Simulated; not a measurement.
**Match the barriers**

Saddle point of CH$_{9}$AsOSi, singlet (CH₆OSi ([CH3][SiH2][OH]) + AsH₃ → CH₇AsSi ([CH3][SiH2][AsH2]) + H₂O; bonds formed: Si1–As7, O2–H6; bonds broken: Si1–O2, H6–As7), PBE0-D4/def2-TZVP structure:

```xyz
13
angstrom
Si -0.5166 -0.5882 0.6514
O 1.2998 -0.8399 0.6922
H -1.2599 -1.7459 0.1135
H -0.5315 -0.8107 2.1415
C -1.2361 1.1241 0.4766
H 1.4877 -0.5487 -0.2938
As 0.3276 -0.2689 -2.0611
H 1.8328 -0.4663 1.4131
H -1.6528 1.2983 -0.5155
H -2.0126 1.2677 1.2335
H -0.4608 1.8752 0.6519
H 1.4539 -1.2332 -2.4264
H 1.2683 0.9362 -2.0768
```

Program: an electronic-structure code. Basis: def2-TZVPP, with def2-QZVPP for the basis limit. Cores are frozen in the correlated methods. Filled d shells of the heavier atoms are correlated. The def2 sets are not built for correlating such inner shells, so the correlated values are less sure here. Extrapolation: Hartree–Fock as exp(−7.88 √X), correlation as X^−2.97. Four methods, as single points on the PBE0-D4 structures, gave these electronic barriers from the start structure: 135.3, 187.1, 201.7, 274.4 kJ/mol.

The methods were, in alphabetical order, HF, MP2, r2SCAN-D4, SPW92. Which gave which? (Judge from chemistry; the calculation decides.)

By the calculation: SPW92 135.3; r2SCAN-D4 187.1; MP2 201.7; HF 274.4 kJ/mol. For comparison, CCSD(T) at an estimated basis limit (MP2 extrapolated from triple and quadruple zeta, plus CCSD(T) − MP2 in triple zeta) gives 201.7 kJ/mol.

The T1 diagnostic stays at or below 0.012.

Labels in which every atom is bracketed show which atoms are joined, not bond orders.

For scale, one of the runs: CCSD(T)/def2-TZVPP, 278 basis functions, launched by `dft run in.yaml --threads 8 --pin off --events-out ev --progress --plain --max-ram 19148MiB`. Hardware: 8 CPU threads of an Arm Neoverse V2, shared host. Wall time 3.1 min; peak host memory 7.8 GiB.
